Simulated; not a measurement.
Reaction (redistribution): `CB([SiH3])Cl` + `[CH3][Al]([CH3])[CH2]Cl` → `CB([SiH3])CCl` + `[CH3][Al]([CH3])[Cl]`

Gas-phase electronic energies from the program, PBE0-D4/def2-TZVP geometries. CBS: MP2 limit from def2 TZ/QZ plus the TZ coupled-cluster correction, frozen cores. Functionals use def2-TZVPP. One conformer a species, not always the lowest. Close contacts that the SMILES don't draw, and that count in the energies: Cl···Al 2.50 Å in `[CH3][Al]([CH3])[CH2]Cl`; Cl···B 2.32 Å in `CB([SiH3])CCl`.

`CB([SiH3])Cl`:

Z-matrix (Å, degrees):
```
C
B 1 1.552
H 1 1.095 2 111.1
H 1 1.099 2 107.6 3 -114.2
H 1 1.091 2 114.7 3 125.2
Si 2 2.026 1 124.7 3 45.7
Cl 2 1.759 1 119.5 3 -134.8
H 6 1.490 2 108.9 1 -113.3
H 6 1.489 2 110.6 1 128.1
H 6 1.490 2 112.4 1 6.5
```

`[CH3][Al]([CH3])[CH2]Cl`:

Z-matrix (Å, degrees):
```
C
Al 1 1.952
H 1 1.096 2 110.7
H 1 1.093 2 112.1 3 -119.7
H 1 1.094 2 111.9 3 118.9
C 2 1.952 1 124.5 3 -76.2
C 2 1.969 1 117.7 3 100.2
Cl 2 2.498 1 109.6 3 151.3
H 6 1.093 2 112.1 1 -163.8
H 6 1.096 2 110.7 1 76.5
H 6 1.094 2 111.9 1 -42.4
H 7 1.088 2 122.3 1 -165.2
H 7 1.088 2 122.3 1 -11.4
```

`CB([SiH3])CCl`:

```xyz
13

C    -0.983   -0.838   -1.059
B     0.001    0.014   -0.191
Si   -0.330    0.349    1.775
C     1.249    0.683   -0.866
Cl    2.167   -0.794   -0.344
H    -1.828   -0.178   -1.304
H    -0.557   -1.176   -2.008
H    -1.413   -1.695   -0.537
H    -1.521    1.240    1.923
H    -0.631   -0.904    2.524
H     0.815    1.030    2.444
H     1.732    1.539   -0.403
H     1.298    0.729   -1.953
```

`[CH3][Al]([CH3])[Cl]`:

Z-matrix (Å, degrees):
```
C
Al 1 1.942
H 1 1.092 2 112.5
H 1 1.095 2 110.7 3 121.2
H 1 1.095 2 110.7 3 -121.1
C 2 1.942 1 125.8 3 -179.4
Cl 2 2.114 1 117.8 3 0.7
H 6 1.094 2 110.7 1 -121.1
H 6 1.095 2 110.7 1 121.1
H 6 1.093 2 112.6 1 0.0
```

```tsv
species	PBE0 energy (Eh)
`CB([SiH3])Cl`	-815.97006
`[CH3][Al]([CH3])[CH2]Cl`	-821.43428
`CB([SiH3])CCl`	-855.20485
`[CH3][Al]([CH3])[Cl]`	-782.22837
```

(1) Work out ΔE.

Largest T1 diagnostic among the species: 0.012.

## Answers

(1) ΔE = (-855.20485) + (-782.22837) − (-815.97006) − (-821.43428) = -0.02888 Eh = -18.1 kcal/mol. CCSD(T)/CBS gives -18.6 kcal/mol.

From PBE to PBE0 (25 % exact exchange), in def2-TZVPP and without D4, ΔE moves by −1.1 kcal/mol.

Wall times of runs on species here (10 to 13 atoms): PBE0-D4/def2-TZVPP single point (4 runs), 3.3 to 7 s each on 2 to 4 threads; PBE0-D4/def2-TZVP relaxation (4 runs), 31 s to 4.2 min each on 2 to 4 threads; CCSD(T)/def2-TZVPP single point (4 runs), 2 to 6.4 min each on 2 to 4 threads; PBE0-D4/def2-TZVP vibrational analysis (2 runs), 3.2 to 7.9 min each on 2 threads. They ran on Arm Neoverse N1 or Arm Neoverse V2 (where recorded). Some hosts were shared, and the program was a development build.
